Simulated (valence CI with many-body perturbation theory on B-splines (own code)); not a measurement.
**Cn XLII: magnetic and hyperfine properties of the levels**

Calculated by relativistic CI+MBPT: three valence electrons over a frozen Dirac-Fock core [Xe] 4f14, radial functions for each j: 9 s, 9 p, 10 d, 8 f, 5 g, 3 h, 1 i, with the one-electron correlation potential Σ1, the two-electron term Σ2, the three-electron term Σ3, Breit, model QED; selected CI, second order for the rest (own B-spline code, finite nucleus).

No measured spectrum was set against this ion. As an estimate, large intervals hold to a few tenths of a per cent, small ones and those within an open d or f shell to about a per cent. The list stops below the first excitations out of the core. Only levels of the ground parity were solved; by the run's estimate the other parity begins above the list, which can be wrong where configurations are misplaced. The start configuration was taken from a lighter ion of the sequence.

A/g_I is the dipole constant over the nuclear g factor μ/I (μ in nuclear magnetons, uniformly magnetised nucleus), B/Q the quadrupole constant per barn. Both hold the static response of the core; the bare values leave it out. Large factors of s and p1/2 electrons are usually good to 5 to 10 %; those of open d and f shells near neutrality can be off by tens of per cent, and small factors of p3/2, d and f electrons come from cancelling terms and can be off by a factor of two or in sign, in half-filled shells by more. B is blank for J = 1/2, where it vanishes, and for nearly pure S terms. Energies count from the lowest level.

Levels are named by their leading jj configuration (3d3/2^4 stands for four electrons in 3d with j = 3/2), which in mixed levels can hold well under half, so a name can repeat and another be missing. Letters in brackets count levels of one name in rising energy.

| Level | E (cm⁻¹) | g | A/g_I (MHz) | A/g_I bare | B/Q (MHz/b) | B/Q bare |
| --- | --- | --- | --- | --- | --- | --- |
| (5d3/2^3) J=3/2 | 0 | 0.756 | 40000 | 39700 | -33900 | -31600 |
| (5d3/2^2 5d5/2) J=5/2 [a] | 305230 | 1.064 | 19700 | 21800 | -18900 | -17900 |
| (5d3/2^2 5d5/2) J=3/2 | 318700 | 1.160 | 14100 | 17200 | -3750 | -3400 |
| (5d3/2^2 5d5/2) J=9/2 | 333320 | 1.028 | 23000 | 25200 | 32300 | 28700 |
| (5d3/2^2 5d5/2) J=1/2 | 333430 | 1.783 | -28200 | -20300 |  |  |
| (5d3/2^2 5d5/2) J=7/2 | 333990 | 1.035 | 22300 | 24400 | 13300 | 11700 |
| (5d3/2^2 5d5/2) J=5/2 [b] | 395490 | 1.209 | 11000 | 14600 | 53800 | 48900 |
| (5d3/2 5d5/2^2) J=7/2 [a] | 633580 | 1.142 | 14000 | 16600 | -7830 | -7480 |
| (5d3/2 5d5/2^2) J=9/2 | 648220 | 1.134 | 15500 | 18300 | 5400 | 4160 |
| (5d3/2 5d5/2^2) J=3/2 [a] | 657870 | 1.102 | 18200 | 21000 | -29200 | -26700 |
| (5d3/2 5d5/2^2) J=1/2 | 665720 | 1.546 | -15900 | -11000 |  |  |
| (5d3/2 5d5/2^2) J=5/2 [a] | 666410 | 1.338 | -190 | 3620 | 32400 | 29600 |
| (5d3/2 5d5/2^2) J=11/2 | 672970 | 1.087 | 18500 | 20900 | 62500 | 57200 |
| (5d3/2 5d5/2^2) J=7/2 [b] | 693240 | 1.080 | 19400 | 21900 | 14000 | 13300 |
| (5d3/2 5d5/2^2) J=5/2 [b] | 693700 | 1.076 | 20300 | 22900 | -11700 | -10700 |
| (5d3/2 5d5/2^2) J=3/2 [b] | 745900 | 0.854 | 35800 | 36800 | 42600 | 39200 |
| (5d5/2^3) J=9/2 | 976480 | 1.179 | 11300 | 14200 | 2140 | 2030 |
| (5d5/2^3) J=3/2 | 1008400 | 1.173 | 11600 | 14300 | 802 | 750 |
| (5d5/2^3) J=5/2 | 1034700 | 1.180 | 11300 | 14200 | 1890 | 1790 |

Cost: the run behind this took 2 min of wall time on one thread of AMD EPYC 7R43 (Zen 3). The host was shared with other jobs, which can slow a run.
